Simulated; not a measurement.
The numbers below are computed, except where a source is named.
Species: Sg14+. Configuration: [Rn] 5f6. Code: a radial shooting solver on a logarithmic mesh with Libxc functionals. Model: non-relativistic Kohn-Sham, LB94 model potential, spin-polarised, spherical densities, point nucleus; open shells are filled with parallel spins first (spin-orbit coupling, left out, can overturn this in heavy ions); relativity is left out, which matters for an element this heavy.

Radial electron density D(r) = 4 pi r^2 rho(r):

```
   r/bohr * D(r) (the largest magnitude, 199, reaches the edge; | marks zero)
 0.001277 |   *
 0.001703 |     *
 0.002254 |        *
 0.003006 |             *
 0.003977 |                    *
 0.005305 |                           *
 0.007019 |                                 *
 0.009362 |                                     *
  0.01239 |                                     *
  0.01652 |                                   *
  0.02186 |                                     *
  0.02916 |                                             *
  0.03858 |                                                      *
  0.05145 |                                                      *
  0.06808 |                                                *
   0.0908 |                                                     *
   0.1201 |                                                      *
   0.1602 |                                         *
    0.212 |                                         *
   0.2828 |                                       *
   0.3741 |                    *
    0.499 |               *
   0.6603 |             *
   0.8806 |      *
    1.165 |   *
    1.554 |*
    2.056 *
    2.743 *
```

D(r) has 5 maxima, at r = 0.0108, 0.0438, 0.108, 0.245, 0.541 bohr, and minima at 0.0179, 0.0709, 0.184, 0.461 bohr, inside which lie 1.89, 11.42, 31.45, 62.28 electrons.

Time and hardware: the calculation behind this needed 0.32 s of wall time on one thread (processor not recorded).
